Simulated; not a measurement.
Input (HF/def2-QZVPP): A basis named .json is the Basis Set Exchange file of that set.

Input:
```yaml
crystal:
  periodic: [false, false, false]
  atoms:
    - {symbol: Sc, position_ang: [-0.00000000, -0.00000000, -0.00000000]}
    - {symbol: F, position_ang: [-1.64065751, -0.99238502, 0.05453133]}
    - {symbol: F, position_ang: [0.02527590, 1.77173437, -0.73476338]}
    - {symbol: F, position_ang: [1.61538161, -0.77934935, 0.68023204]}
basis:
  gaussian:
    orbitals: def2-QZVPP.json
hamiltonian:
  xc: hf
total_charge: -1
magnetization: {spin_polarized: true, initial_magnetization: 1}
```

Output:

```
WARN dft: RAYON_NUM_THREADS=1 ignored (pool sized by the plan → 1); use --threads N
Functional definition: HF
integrals: 0.17 GiB planned
1384 factors; their error is unknown
mean field: 1.44 GiB planned
mean field evaluation 1: about -28801.5089 eV, gradient 1.9e1 eV
mean field evaluation 2: about -28802.8454 eV, gradient 1.5e1 eV
mean field evaluation 4: about -28803.5792 eV, gradient 1.2e0 eV
mean field evaluation 8: about -28803.6794 eV, gradient 1.9e-1 eV
mean field evaluation 16: about -28801.8413 eV, gradient 1.9e1 eV
mean field evaluation 32: about -28803.0931 eV, gradient 1.9e0 eV
mean field evaluation 64: about -28803.6816 eV, gradient 7.5e-2 eV
mean field -28804.02225548 eV, -1058.5282938213 hartree, gradient 2.1e-5 eV, S^2 0.752273; 0 other end points of the search recorded, 0 dependent functions left out
reference -28804.02225548 eV, -1058.5282938213 hartree; 25, 24 occupied and 239, 240 virtual orbitals, 1384 factors
Total energy: -28804.02225548 eV, -1058.5282938213 hartree
```
